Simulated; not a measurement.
All-electron atom: Sg+ in [Rn] 5f14 6d3 7s2. Method: scalar-relativistic Kohn-Sham, PBEsol, spin-polarised, spherical densities, finite nucleus; open shells are filled with parallel spins first (spin-orbit coupling, left out, can overturn this in heavy ions); Fermi nuclear charge, rms radius 5.97 fm (estimated from 0.836 A^(1/3) + 0.57 fm); computed with a radial shooting solver on a logarithmic mesh with Libxc functionals.

Normalised radial functions P(r) = r R(r), r in bohr:

```
   r/bohr * 6p up, o 6p down, + 6d down (the largest magnitude, 0.971, reaches the edge; | marks zero, & curves that meet)
 0.001416                             &
 0.001934                             &
 0.002642                             +&
 0.003609                             +&
  0.00497                             +&
  0.00679                             + &
 0.009276                             +  &
  0.01267                             +   &
  0.01731                             |+   &
  0.02365                             |+    &
  0.03231                             | +  &
   0.0445                             |& +
  0.06079                         &   |   +
  0.08305                     o*      |   +
   0.1135                        &    | +
    0.155                          +  |   &
   0.2118                       +     |         *o
   0.2893                          +  |   &
   0.3984                 &           |    +
   0.5443                &            |        +
   0.7436                             |  +  &
    1.016                   +         |                        &
    1.388          +                  |                          &
    1.896         +                   |               &
     2.59             +               |     &
    3.567                    +        |&
    4.873                         +   &
    6.657                            +&
    9.095                             &
```

6p up: eigenvalue -49.961 eV, 4 radial nodes at r = 0.0490, 0.139, 0.313, 0.683 bohr, <r> = 1.37 bohr, 90 % of the charge inside 1.97 bohr. 6p down: eigenvalue -48.684 eV, 4 radial nodes at r = 0.0490, 0.139, 0.313, 0.682 bohr, <r> = 1.36 bohr, 90 % of the charge inside 1.96 bohr. 6d down (empty): eigenvalue -10.838 eV, 3 radial nodes at r = 0.128, 0.329, 0.800 bohr, <r> = 2.18 bohr, 90 % of the charge inside 3.37 bohr.

The calculation behind this needed 0.49 s on one thread (processor not recorded).
